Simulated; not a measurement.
Minus the highest occupied eigenvalue as an estimate of the ionisation energy, Pr20+ to Pr39+. The LB94 potential has the -1/r tail that LDA and GGA lack but no energy functional. All-electron calculation, non-relativistic Kohn-Sham, LB94 model potential, spin-polarised, spherical densities, point nucleus; open shells are filled with parallel spins first (spin-orbit coupling, left out, can overturn this in heavy ions); relativity is left out, which matters for an element this heavy. Program: a radial shooting solver on a logarithmic mesh with Libxc functionals.

species,configuration,HOMO,-e(HOMO) (eV),<r> (bohr),"IE, NIST (eV)",kind
Pr20+,[Kr] 4d3,4d up,590.78,0.628,590,theory
Pr21+,[Kr] 4d2,4d up,626.86,0.620,627,theory
Pr22+,[Kr] 4d1,4d up,663.58,0.612,663,theory
Pr23+,[Kr],4p,800.11,0.602,803,theory
Pr24+,[Ar] 3d10 4s2 4p5,4p down,838.12,0.596,840,theory
Pr25+,[Ar] 3d10 4s2 4p4,4p down,876.68,0.590,880,theory
Pr26+,[Ar] 3d10 4s2 4p3,4p up,919.21,0.587,920,theory
Pr27+,[Ar] 3d10 4s2 4p2,4p up,958.66,0.581,985,theory
Pr28+,[Ar] 3d10 4s2 4p1,4p up,998.62,0.575,1028,theory
Pr29+,[Ar] 3d10 4s2,4s,1096.1,0.569,1124,theory
Pr30+,[Ar] 3d10 4s1,4s up,1138.2,0.565,1170,semi-emp.
Pr31+,[Ar] 3d10,3d,2017.2,0.241,2019,theory
Pr32+,[Ar] 3d9,3d down,2108.5,0.238,2108,theory
Pr33+,[Ar] 3d8,3d down,2201.0,0.236,2202,theory
Pr34+,[Ar] 3d7,3d down,2294.8,0.233,2304,theory
Pr35+,[Ar] 3d6,3d down,2389.7,0.231,2400,theory
Pr36+,[Ar] 3d5,3d up,2506.6,0.228,2501,theory
Pr37+,[Ar] 3d4,3d up,2605.7,0.226,2628,theory
Pr38+,[Ar] 3d3,3d up,2706.2,0.224,2729,theory
Pr39+,[Ar] 3d2,3d up,2807.8,0.222,2838,theory

Reference values: NIST Atomic Spectra Database (exp. = measured, semi-emp. = semi-empirical, theory = theoretical value adopted there). Relativity is left out here, which matters for elements this heavy. Open shells are spherical and high-spin; term and fine-structure splittings are not resolved. For the highly charged ions the gap to NIST does not measure LB94 alone. Relativity, which these runs lack, binds the s electron of Pr30+ more strongly by about 17 eV (Dirac minus Schroedinger energy of a one-electron ion with the same level; inner penetration adds to it), while NIST minus -e(HOMO) is 31.746 eV. Steps in the NIST column where removal passes from j = l + 1/2 to j = l - 1/2 have no counterpart in these runs.

Run times: 20 timed runs behind this took 0.07 to 0.13 s of wall time each (median 0.09 s), on one thread (processor not recorded).
